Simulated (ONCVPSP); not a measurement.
**sulfur (S): ONCV pseudisation with PBE, scalar-relativistic reference atom.**

| Quantity | Value |
| --- | --- |
| Element | S |
| Generator | ONCVPSP 4.0.1 |
| Type | optimised norm-conserving Vanderbilt (ONCV) |
| Functional | PBE |
| Relativity | scalar-relativistic |
| Frozen core | [Ne] |
| Valence charge | 6 |
| Reference configuration | 3s2 3p2 (charge +2) |
| Partial waves | 3s: rc 1.00 bohr, ncon 4, nbas 7, qcut 5.2 1/bohr, 2 projectors, debl 1.5 Ha; 3p: rc 1.35 bohr, ncon 5, nbas 8, qcut 6.7 1/bohr, 3 projectors, debl 3.6 Ha; d scattering state at 0.47 Ha: rc 1.25 bohr, ncon 3, nbas 8, qcut 8.6 1/bohr, 2 projectors, debl 1.9 Ha |
| Local potential | polynomial inside 0.85 bohr (lpopt 5, dvloc0 0 Ha) |
| Core correction | none |

All-electron outer shells of the reference configuration (PBE, scalar-relativistic, ld1.x):

```csv
shell,level (eV),outermost node (bohr),outermost maximum (bohr)
2s,-237.44,0.13,0.39
2p,-182.31,–,0.33
3s,-39.40,0.60,1.37
3p,-27.98,0.57,1.50
```

**Question.** Is a potential produced?

**Answer.** No. ONCVPSP 4.0.1 stopped with "optimize: ERROR ps0norm > uunorm, code will stop": the continuity conditions at rc already need more norm inside rc than the all-electron wave has, so norm conservation cannot be met. It happened in the s channel.

Cost: the ONCVPSP run behind this lasted 0.16 s of wall time on one thread (processor not recorded).
